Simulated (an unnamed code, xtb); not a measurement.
One start relaxed at several levels (xtb for GFN2-xTB, else the unnamed code in def2-TZVP with def2 ECPs; correlated levels with the program's default frozen cores; the unnamed code runs restricted): BiH3, start shape: trigonal planar.

```xyz
4

Bi     0.0000     0.0000     0.0000
H     -0.0912     1.2716    -1.1672
H     -1.3759    -0.3779     0.9757
H      1.4671    -0.8938     0.1916
```
Charge 0, spin multiplicity 1.

The start has about D3h symmetry, which a relaxation tends to keep; saddle points are then followed down their imaginary modes, and whether a run stops on one can hang on numerical noise. Bonds are judged by distance (1.2 times the sum of covalent radii, 1.32 for bridging hydrogen, 1.5 where pieces are held stiffly; atoms across a flat four-ring of two O, N, S or halogen bridges, and doubly bridged s-block atoms, are not joined).

```csv
level,first stationary point,lowering from it (kcal/mol),final structure,point group,Bi–H bonds (Å),lowest mode (cm⁻¹),"rough cost (core-s, shared machine)"
GFN2-xTB,minimum,0.0,"same bonds, pyramidal, angles summing to 266°",C3v,1.771,817,-
HF,"first-order saddle, 1552i cm⁻¹",61.9,"same bonds, pyramidal, angles summing to 277°",C3v,1.774,838,40
r2SCAN,"first-order saddle, 1492i cm⁻¹",60.9,"same bonds, pyramidal, angles summing to 270°",C3v,1.790,759,40
MP2,"first-order saddle, 1419i cm⁻¹",59.2,"same bonds, pyramidal, angles summing to 270°",C3v,1.768,773,60
CCSD(T),"first-order saddle, 1566i cm⁻¹",60.4,?,C3v,?,?,300
```

Task: Estimate the withheld CCSD(T) entries.

Result: 
- CCSD(T), final structure: same bonds, pyramidal, angles summing to 271°
- CCSD(T), Bi–H bonds (Å): 1.785
- CCSD(T), lowest mode (cm⁻¹): 757

Spin–orbit coupling is left out, which matters for heavy atoms.
GFN2-xTB: The run left the plane of its flat start without a push: numerical noise or an electronic solution of lower symmetry broke it.
CCSD(T): Frozen orbitals beyond the core potentials: 4.
